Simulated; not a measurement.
`F[C@H]1O[Si@H]1[GeH3]` + `NCS` → `SC[NH][GeH3]` + `FC1O[SiH2]1`  (cleavage of the Ge–Si bond)

Program: an electronic-structure code. Geometries: PBE0-D4/def2-TZVP. ΔE: electronic, gas phase. CBS: MP2 limit from def2 TZ/QZ plus the TZ coupled-cluster correction, frozen cores. DFT in def2-TZVPP. B3LYP here is the variant with VWN-RPA as its local correlation; programs differ in this. For Ge outer-core shells are correlated without core-valence functions, which leaves a few kJ/mol of doubt a bond. Scalar relativity is left out up to krypton. One conformer a species, not always the lowest.

```csv
level,ΔE (kJ/mol),difference from CCSD(T)/CBS
PBE-D4,21.7,11.8
r2SCAN-D4,14.7,4.8
B3LYP-D4,10.2,0.3
ωB97M-V,10.1,0.2
B2PLYP,8.0,-1.9
PBE,23.8,13.9
r2SCAN,15.2,5.3
PBE0,21.8,11.9
HF/def2-TZVPP,0.8,-9.1
MP2/def2-TZVPP,0.9,-9.0
SCS-MP2/def2-TZVPP,-1.3,-11.2
CCSD/def2-TZVPP,6.8,-3.1
CCSD(T)/def2-TZVPP,6.6,-3.3
MP2/def2-QZVPP,2.6,-7.3
SCS-MP2/def2-QZVPP,0.2,-9.7
HF/CBS(def2),0.3,-9.6
CCSD(T)/CBS,9.9,0
```

Largest T1 diagnostic among the species: 0.015.

The D4 term adds −3.4 kJ/mol with B3LYP and −1.7 kJ/mol with PBE0; it sums over pairs of atoms, weighted by their polarisabilities, and B3LYP, whose exchange is more repulsive, gets the larger term.

CCSD(T)/CBS has its own doubt, a few kJ/mol and more with outer-core shells, so smaller differences from it don't rank the levels.

Wall-clock times of runs on species here (7 to 11 atoms): PBE-D4/def2-TZVPP single point (4 runs), 1.6 to 2.8 s each; r2SCAN-D4/def2-TZVPP single point (4 runs), 3.3 to 6 s each; MP2/def2-QZVPP single point (4 runs), 11 to 29 s each; CCSD(T)/def2-TZVPP single point (4 runs), 24 s to 4.1 min each. They ran on 2 to 4 threads of Arm Neoverse V1 or Arm Neoverse V2 (where recorded). Some hosts were shared, and the program was a development build.
